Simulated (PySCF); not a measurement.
## Dipole moment and polarisability of SnHMe2(NHEt)

Species: SnHMe2(NHEt), C4H13NSn.
Cartesian coordinates in Å at the PBE0-D3(BJ)/def2-SVP level; atoms count from 1:
```xyz
19
C4H13NSn angstrom
Sn     0.2683    1.0411    0.3212
H      0.2343    1.0361    2.0540
C      2.2376    0.5474   -0.3792
H      2.6028   -0.3695    0.1044
H      2.9398    1.3636   -0.1575
H      2.2047    0.3892   -1.4665
C     -0.4335    2.9255   -0.4301
H      0.2302    3.7387   -0.1033
H     -1.4493    3.1346   -0.0657
H     -0.4493    2.8942   -1.5287
N     -0.9548   -0.3692   -0.5292
C     -0.6651   -1.7808   -0.4040
C     -0.9539   -2.4049    0.9570
H     -1.9460   -0.1811   -0.3968
H     -1.2277   -2.3374   -1.1788
H      0.3984   -1.9415   -0.6563
H     -0.3587   -1.9237    1.7507
H     -0.7246   -3.4830    0.9682
H     -2.0160   -2.2857    1.2254
```

Level: CAM-B3LYP/def2-SVPD (PySCF), static field, nuclei fixed, core orbitals frozen in the response. The polarisability tensor in these axes (au):

```
x    96.94   0.81  -1.26
y     0.81 111.57  -1.94
z    -1.26  -1.94  90.61
```

What are the eigenvalues, a third of the trace, and Δα (Δα² = ½Σ(αi − αj)² over the three pairs)?

Principal values 90.23, 97.09 and 111.81 au; mean 99.71 au = 14.78 Å³ = 16.44 × 10⁻⁴⁰ C²·m²/J; Δα = 19.10 au (19 % of the mean).

What is the dipole moment, and where does it point?

(0.05, 0.27, 0.21) D, 0.34 D in size, pointing from the negative to the positive side. Measured along this direction, the outermost atoms are H15 at the negative end and H8 at the positive end.

Directions of the eigenvectors, and the extent of the frame along each?

Largest value along (0.06, 0.99, -0.09), where the nuclei span 7.34 Å; middle along (0.98, -0.08, -0.17), 4.82 Å; least along (0.17, 0.08, 0.98), 3.70 Å. The response follows the extents in order.

Refractivity n − 1 of an ideal gas of it at 500 K and 1 atm, from the electronic α?

N = p/kT = 1.4678 × 10¹⁹ cm⁻³, so n − 1 = 2π × N × 14.78 × 10⁻²⁴ cm³ = 1363 × 10⁻⁶ at long wavelengths.

Sum over states: ᾱ = Σ f/ω², ω in Eh. What share falls to these 10 lowest TDDFT singlets (eV, f)? 5.60, 0.0229; 6.14, 0.0054; 6.36, 0.0820; 6.54, 0.0101; 7.06, 0.0106; 7.31, 0.0150; 7.50, 0.1536; 7.58, 0.0680; 7.69, 0.0362; 7.80, 0.0327.

They add up to 6.44 au, 6.5 % of the 99.71 au; the largest single term is 2.02 au, from the state at 7.50 eV. Terms in order: 0.54, 0.11, 1.50, 0.17, 0.16, 0.21, 2.02, 0.88, 0.45, 0.40 au. Higher excitations give the rest. The strengths listed sum to 0.436.

Molar refractivity from α?

Lorentz–Lorenz: R = (4π/3)N_A α = 2.5225 cm³/(mol·Å³) × 14.78 Å³ = 37.3 cm³/mol, in the limit of long wavelengths.

The structure is a single PBE0-D3(BJ)/def2-SVP conformer in the gas phase; no vibrational or solvent corrections. Atoms past krypton carry effective core potentials; spin–orbit coupling is left out.

The TDDFT CAM-B3LYP/def2-SVPD run behind this (19 atoms in its input) needed 2.9 min of wall time on one thread of Intel Xeon at 2.5 GHz, with a peak memory of 1.3 GiB. The host was shared with other jobs, which can slow a run.
